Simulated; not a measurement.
Values are calculated unless marked as measured or tabulated.
Q: Neutral einsteinium: order these configurations by energy. Code: a radial shooting solver on a logarithmic mesh with Libxc functionals. Model: Dirac Kohn-Sham, PBE, spin-unpolarised, spherical densities, finite nucleus; Fermi nuclear charge, rms radius of each element as measured or else 0.836 A^(1/3) + 0.57 fm. Sub-shells are occupied by j as written (lower j first in brackets). [Rn] 5f(5/2: 6, 7/2: 4) 6d(3/2: 1, 5/2: 0) 7s2; [Rn] 5f(5/2: 6, 7/2: 4) 7s2 7p(1/2: 1, 3/2: 0); [Rn] 5f(5/2: 6, 7/2: 5) 6d(3/2: 1, 5/2: 0) 7s1; [Rn] 5f(5/2: 6, 7/2: 5) 7s1 7p(1/2: 1, 3/2: 0); [Rn] 5f(5/2: 6, 7/2: 5) 7s2.

A: From the lowest, in eV above it: [Rn] 5f(5/2: 6, 7/2: 5) 7s2 0.000; [Rn] 5f(5/2: 6, 7/2: 5) 7s1 7p(1/2: 1, 3/2: 0) 2.791; [Rn] 5f(5/2: 6, 7/2: 5) 6d(3/2: 1, 5/2: 0) 7s1 3.124; [Rn] 5f(5/2: 6, 7/2: 4) 6d(3/2: 1, 5/2: 0) 7s2 4.118; [Rn] 5f(5/2: 6, 7/2: 4) 7s2 7p(1/2: 1, 3/2: 0) 4.824.

Cost: 5 timed runs behind this took 0.23 to 3.7 s of wall time each (median 0.23 s), on one thread (processor not recorded).
